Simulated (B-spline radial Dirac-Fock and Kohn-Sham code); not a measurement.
The M5-N45N45 Auger spectrum of No¹⁹⁺

System: No¹⁹⁺ in the configuration [Xe] 4f14 5d10 5f3 6s2.

Input file task.json (cfg lists n, l and occupation; rrms is the nuclear radius in fm):

```json
{"items": [{
  "Z": 102,
  "q": 19,
  "cfg": [[1, 0, 2], [2, 0, 2], [2, 1, 6], [3, 0, 2], [3, 1, 6], [3, 2, 10], [4, 0, 2], [4, 1, 6], [4, 2, 10], [4, 3, 14], [5, 0, 2], [5, 1, 6], [5, 2, 10], [5, 3, 3], [6, 0, 2]],
  "A": 259,
  "rrms": 5.8989,
  "do": ["binding", "quiet", "double"]
}]}
```

Command: `python xray_run.py task.json out`

Calculated with an atomic code on a B-spline grid, using Dirac-Fock ΔSCF + Breit + QED. The two-hole levels come from diagonalising the Coulomb interaction among the jj configurations; intensities are independent-particle Coulomb rates. Kinetic energies are from the vacuum level. Correlation and solid-state effects are left out. Open outer shells are spectators and are not coupled to the holes.

| kinetic energy (eV) | J | leading jj holes (weight) | leading LS term (weight) | intensity (%) |
| --- | --- | --- | --- | --- |
| 1941.9 | 0 | N4N4 (1.00) | ³P0 (0.54) | 0.2 |
| 1955.7 | 2 | N4N4 (1.00) | ³F2 (0.63) | 0.5 |
| 2024.7 | 4 | N4N5 (1.00) | ¹G4 (0.84) | 21.4 |
| 2025.6 | 1 | N4N5 (1.00) | ³P1 (1.00) | 6.4 |
| 2027.9 | 2 | N4N5 (1.00) | ³P2 (0.51) | 10.0 |
| 2033.4 | 3 | N4N5 (1.00) | ³F3 (1.00) | 10.4 |
| 2090.2 | 0 | N5N5 (1.00) | ¹S0 (0.54) | 5.6 |
| 2101.8 | 2 | N5N5 (1.00) | ¹D2 (0.48) | 18.9 |
| 2106.7 | 4 | N5N5 (1.00) | ³F4 (0.84) | 26.7 |

The strongest line, by its leading LS label ³F4, lies at 2106.7 eV. The mean weight of the leading component is 1.00 in jj and 0.71 in LS coupling, so jj labels describe these levels better.
